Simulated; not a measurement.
`C[O][Hf]([F])([SeH])[O]C` + `C#CF` → `C[O][Hf]([F])([F])[O]C` + `C#C[SeH]`  (formal exchange of groups at the Hf–Se bond)

Computed with an electronic-structure code on PBE0-D4/def2-TZVP structures; ΔE is electronic, products minus reactants. CCSD(T)/CBS is the MP2 limit (def2-TZVPP, def2-QZVPP) plus CCSD(T) − MP2 in def2-TZVPP, frozen cores. This one scheme is used for every species. DFT in def2-TZVPP. HSE06 is defined as in plane-wave codes. def2 core potentials past Kr. For Hf, Se outer-core shells are correlated without core-valence functions, which leaves a few kJ/mol of doubt a bond. Scalar relativity is left out up to krypton. Each species was taken in one conformer, which may not be the lowest.

```json
{"level": "revPBE-D4", "ΔE (kcal/mol)": "-39.4", "difference from CCSD(T)/CBS": "0.9"}
{"level": "r2SCANh-D4", "ΔE (kcal/mol)": "-39.1", "difference from CCSD(T)/CBS": "1.2"}
{"level": "HSE06-D4", "ΔE (kcal/mol)": "-37.4", "difference from CCSD(T)/CBS": "2.9"}
{"level": "CAM-B3LYP-D4", "ΔE (kcal/mol)": "-40.4", "difference from CCSD(T)/CBS": "-0.1"}
{"level": "ωB97M-V", "ΔE (kcal/mol)": "-39.5", "difference from CCSD(T)/CBS": "0.8"}
{"level": "B2PLYP", "ΔE (kcal/mol)": "-41.1", "difference from CCSD(T)/CBS": "-0.8"}
{"level": "PBE-QIDH", "ΔE (kcal/mol)": "-39.1", "difference from CCSD(T)/CBS": "1.2"}
{"level": "r2SCANh", "ΔE (kcal/mol)": "-39.3", "difference from CCSD(T)/CBS": "1.0"}
{"level": "BHLYP", "ΔE (kcal/mol)": "-40.2", "difference from CCSD(T)/CBS": "0.1"}
{"level": "CCSD(T)/def2-TZVPP", "ΔE (kcal/mol)": "-40.1", "difference from CCSD(T)/CBS": "0.2"}
{"level": "CCSD(T)/CBS", "ΔE (kcal/mol)": "-40.3", "difference from CCSD(T)/CBS": "0"}
```

Largest T1 diagnostic among the species: 0.015.

From r2SCAN to r2SCAN0 (25 % exact exchange), in def2-TZVPP and without D4, ΔE moves by +0.9 kcal/mol. Leaving LDA and LC-ωPBE aside and taking each functional with its dispersion term where it has one, the values spread over 3.7 kcal/mol, from B2PLYP to HSE06-D4. LDA lies +3.2 kcal/mol from PBE without D4.

CCSD(T)/CBS has its own doubt, a few kJ/mol and more with outer-core shells, so smaller differences from it don't rank the levels.

Wall-clock times of runs on species here (4 to 14 atoms): revPBE-D4/def2-TZVPP single point (4 runs), 1.1 to 15 s each on 2 threads, plus one NVIDIA H100 GPU for 2 of the runs; B3LYP-D4/def2-TZVPP single point (4 runs), 1.8 to 9.5 s each on 2 threads, plus one NVIDIA H100 GPU for 2 of the runs; MP2/def2-QZVPP single point (3 runs), 7.5 to 13 s each on 2 threads, plus one NVIDIA H100 GPU for 2 of the runs; PBE0-D4/def2-TZVP vibrational analysis (4 runs), 20 s to 2.9 min each on 2 threads, plus one NVIDIA H100 GPU for 2 of the runs. They ran on AMD EPYC 7B13 or AMD EPYC 7R13. The hosts and some GPUs were shared, and the program was a development build.
